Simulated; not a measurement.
The numbers below are computed, except where a source is named.
Species: Ds. Configuration: [Rn] 5f14 6d9 7s1 (a chosen configuration; the ground configuration is not known). Level of theory: scalar-relativistic Kohn-Sham, PBEsol, spin-polarised, spherical densities, point nucleus; open shells are filled with parallel spins first (spin-orbit coupling, left out, can overturn this in heavy ions) (a radial shooting solver on a logarithmic mesh with Libxc functionals).

Local quantities along the radius. ELF = 1/(1 + alpha^2) is the electron localisation function; alpha = (tau - tau_W)/tau_unif compares the Pauli kinetic energy density with that of the uniform gas (summed over spins). tau is taken from the large components.

```
   r/bohr * ELF (the largest magnitude, 1, reaches the edge; | marks zero)
 0.001004 |                                                      *
 0.001371 |                                                      *
 0.001873 |                                                      *
 0.002559 |                                                      *
 0.003496 |                                                      *
 0.004776 |                                                     *
 0.006524 |                                                 *
 0.008913 |                                   *
  0.01218 |                   *
  0.01664 |                    *
  0.02273 |                                  *
   0.0313 |                                         *
  0.04276 |                              *
  0.05841 |                  *
   0.0798 |                                *
    0.109 |                                   *
   0.1489 |                  *
   0.2035 |                                *
    0.278 |                                  *
   0.3798 |               *
   0.5188 |                                 *
   0.7088 |                             *
   0.9683 |                        *
    1.333 |                             *
    1.822 |                         *
    2.489 |                    *
      3.4 |           *
    4.645 |  *
    6.346 *
    8.669 *
```

On this mesh the ELF has minima near r = 0.014, 0.058, 0.15, 0.38, 0.97 bohr, which separate the shells, and maxima near 0.031 (0.75), 0.093 (0.69), 0.24 (0.70), 0.61 (0.63), 1.3 (0.54).

The calculation behind this took 0.57 s of wall time on one thread (processor not recorded).
